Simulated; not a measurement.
Values are calculated unless marked as measured or tabulated.
Problem. The table gives one normalised radial function P(r) = r R(r) (large component) of U2+ in [Rn] 5f4 (r in bohr). Code: a radial shooting solver on a logarithmic mesh with Libxc functionals. Model: Dirac Kohn-Sham, PBEsol, spin-unpolarised, spherical densities, finite nucleus; open shells fill j = l - 1/2 first; Fermi nuclear charge, rms radius 5.8571 fm.

r,P
0.001138,0.0038
0.001782,0.0086
0.002767,0.0187
0.00433,0.0404
0.006724,0.0824
0.01052,0.1592
0.01634,0.2716
0.02558,0.3830
0.03971,0.3547
0.06216,0.0057
0.09651,-0.4870
0.1511,-0.3138
0.2346,0.6235
0.3671,0.4130
0.57,-1.0577
0.8922,-1.1766
1.385,-0.3405
2.168,-0.0250
3.367,-0.0003
5.269,0.0000

Which n and l does it have? It may be an empty orbital.

Solution. n = 5, l = 1: the number of nodes gives n - l - 1 = 3, the rise at small r points to l (this Dirac orbital starts outside the nucleus as r^gamma with gamma = sqrt((l + 1)^2 - (Z/c)^2) = 1.88; the j = 3/2 orbital of l + 1 starts with the same power, but with a smaller coefficient, and then steepens), and the extent must fit the shell. The curve is that of 5p3/2; the two j differ most near the nucleus, where j = l - 1/2 has the larger amplitude, and in heavy atoms j = l - 1/2 is also the more compact. 5p3/2: eigenvalue -201.18 eV, 3 radial nodes at r = 0.0625, 0.177, 0.417 bohr, <r> = 0.775 bohr, 90 % of the charge inside 1.10 bohr.

The run behind this took 0.26 s of wall time on one thread (processor not recorded).
